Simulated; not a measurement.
Geometry optimisation, DFT LDA, scalar-relativistic, plane waves, PAW.

The input (input.yaml):

```yaml
crystal:
  lattice:
    - [5.727565, 0.0, 0.0]
    - [2.863782, 4.960217, 0.0]
    - [0.0, 0.0, 17.676537]
  atoms:
    - { symbol: Al, position: [0.1666667, 0.1666667, 0.0565722] }
    - { symbol: Al, position: [0.6666667, 0.1666667, 0.0565722] }
    - { symbol: Al, position: [0.1666667, 0.6666667, 0.0565722] }
    - { symbol: Al, position: [0.6666667, 0.6666667, 0.0565722] }
    - { symbol: Al, position: [-0.1666667, 0.3333333, 0.1888531] }
    - { symbol: Al, position: [0.3333333, 0.3333333, 0.1888531] }
    - { symbol: Al, position: [-0.1666667, 0.8333333, 0.1888531] }
    - { symbol: Al, position: [0.3333333, 0.8333333, 0.1888531] }
    - { symbol: Al, position: [0.0, 0.0, 0.321134] }
    - { symbol: Al, position: [0.5, 0.0, 0.321134] }
    - { symbol: Al, position: [0.0, 0.5, 0.321134] }
    - { symbol: Al, position: [0.5, 0.5, 0.321134] }
    - { symbol: Si, position: [-0.0064561, -0.0128889, 0.5106508] }
    - { symbol: H, position: [-0.0611617, 0.2534846, 0.4827697] }
    - { symbol: H, position: [-0.2179593, -0.0675168, 0.4827697] }
    - { symbol: H, position: [0.2596946, -0.224352, 0.4827697] }
    - { symbol: H, position: [-0.0064561, -0.0128889, 0.5943776] }
basis:
  ecutwfc: 420.0
kpoints:
  mp_grid: { grid: [4, 4, 1] }
hamiltonian:
  xc: lda
  pseudopotentials: { kind: paw, paw: { folder: soft_1 } }
scf:
  occupations: { method: fermi_dirac, width: 0.15 }
  lower_state_search: "off"
relax:
  f_tol: 0.03
  max_steps: 60
  adjacent_minimum: "off"
  constraints: [{ sites: [0, 1, 2, 3] }]
output:
  write_density: true
  write_potential: true
  elf: true
  volumetric_format: npy
```

Launched with:

```bash
$ dft run input.yaml --threads 1 --pin off --max-ram 3072MiB --backend cpu --events-out ev --progress --plain --runs-dir out
```

Where does it end, and by what steps?

The run converged. The force dipped under the threshold on the way, but the program's further checks kept it going. Limits of this set-up: coarse k mesh, thin slab, slab without dipole correction, no dispersion correction for a molecule that may bind weakly, PAW files made for another functional, a typed lattice constant that wasn't relaxed here. After 13 steps the energy has fallen by 0.088 eV; H15 moved furthest, 0.59 Å.

```json
{"step": "0", "energy less start (eV)": "0.0000", "largest force component (eV/Å)": "0.332", "accepted": "yes"}
{"step": "1", "energy less start (eV)": "-0.0734", "largest force component (eV/Å)": "0.165", "accepted": "yes"}
{"step": "2", "energy less start (eV)": "-0.0817", "largest force component (eV/Å)": "0.034", "accepted": "yes"}
{"step": "3", "energy less start (eV)": "-0.0830", "largest force component (eV/Å)": "0.022", "accepted": "yes"}
{"step": "4", "energy less start (eV)": "-0.0812", "largest force component (eV/Å)": "0.203", "accepted": "no"}
{"step": "5", "energy less start (eV)": "-0.0844", "largest force component (eV/Å)": "0.045", "accepted": "yes"}
{"step": "6", "energy less start (eV)": "-0.0847", "largest force component (eV/Å)": "0.093", "accepted": "yes"}
{"step": "7", "energy less start (eV)": "-0.0856", "largest force component (eV/Å)": "0.048", "accepted": "yes"}
{"step": "8", "energy less start (eV)": "-0.0863", "largest force component (eV/Å)": "0.004", "accepted": "yes"}
{"step": "9", "energy less start (eV)": "-0.0869", "largest force component (eV/Å)": "0.017", "accepted": "yes"}
{"step": "10", "energy less start (eV)": "-0.0849", "largest force component (eV/Å)": "0.153", "accepted": "no"}
{"step": "11", "energy less start (eV)": "-0.0872", "largest force component (eV/Å)": "0.036", "accepted": "yes"}
{"step": "12", "energy less start (eV)": "-0.0874", "largest force component (eV/Å)": "0.031", "accepted": "yes"}
{"step": "13", "energy less start (eV)": "-0.0875", "largest force component (eV/Å)": "0.020", "accepted": "yes"}
```

```xyz
17
Lattice="5.7276 0.0000 0.0000 2.8638 4.9602 0.0000 0.0000 0.0000 17.6765" Properties=species:S:1:pos:R:3
Al 1.432 0.827 1.000
Al 4.296 0.827 1.000
Al 2.864 3.307 1.000
Al 5.728 3.307 1.000
Al 0.000 1.656 3.270
Al 2.864 1.655 3.273
Al 1.431 4.134 3.270
Al 4.296 4.135 3.270
Al 0.003 0.007 5.529
Al 2.866 0.008 5.549
Al 1.435 2.487 5.549
Al 4.298 2.487 5.549
Si -0.131 -0.181 9.027
H -0.151 1.218 8.490
H -1.347 -0.916 8.548
H 1.100 -0.883 8.540
H -0.125 -0.142 10.522
```

Whether the end is a true minimum wasn't checked by a vibrational analysis.

Run time: 5.8 min on 1 thread of Intel(R) Xeon(R) Processor @ 2.50GHz (Skylake/Cascade Lake), on a shared host, peak memory 0.58 GiB.
